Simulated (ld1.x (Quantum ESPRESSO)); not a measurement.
## promethium (Pm) TM semilocal: all-electron and pseudo phase curves

Pm, norm-conserving Troullier–Martins (semilocal form), made with ld1.x (Quantum ESPRESSO) 7.5 (PBE, scalar-relativistic). Core [Xe] 4f4, reference 5d1 6s1.5 6p0.5. Waves: 6p (bound): rc 3.65 bohr; 5d (bound): rc 3.10 bohr; 6s (bound): rc 2.95 bohr. Local part: the s channel. Core correction: none.

The phase is arctan(r·u′/u) with u = r·R(r), unwrapped; energies in Ry, scanned from -2 to 5 Ry. A pole is an energy at which the radial function vanishes at the test radius. The pseudo phase is shifted by a multiple of π to meet the all-electron one at the reference energy, and phase errors are pseudo minus all-electron; the curves can meet again beyond the range given. Levels narrower than the energy grid can be missing from the lists of poles.

Task: For each channel, where are the poles, and over which energies does the pseudopotential scatter like the atom?

Result:

| channel | radius (bohr) | reference energy (Ry) | poles, all-electron | poles, pseudo | unbroken range about the reference energy with phases within 0.05 rad | phase error 1 Ry above the reference energy (rad) |
| --- | --- | --- | --- | --- | --- | --- |
| s | 3.94 | -0.32 | 0.58, 4.63 | 0.51, 2.44 | below 0.9 | -0.029 |
| p | 3.94 | -0.12 | -1.89, 1.33 | 0.97, 3.20 | -1.8 to 0.3 | -0.073 |
| d | 3.94 | -0.24 | -0.02, 2.75 | -0.02, 2.73 | below 4.3 | +0.002 |

Phases in the s channel:

```csv
E (Ry),all-electron,pseudo
-2.00,1.357,1.355
-1.52,1.306,1.304
-1.04,1.194,1.191
-0.56,0.706,0.702
-0.08,-1.173,-1.178
0.40,-1.519,-1.534
0.88,-1.637,-1.684
1.36,-1.738,-2.028
1.84,-1.923,-4.436
2.32,-2.899,-4.685
2.80,-4.324,-4.786
3.28,-4.551,-4.921
3.76,-4.635,-5.660
4.24,-4.683,-7.536
4.72,-4.718,-7.736
```

Cost: the calculation behind this took 2.8 s of wall time on one thread (processor not recorded).
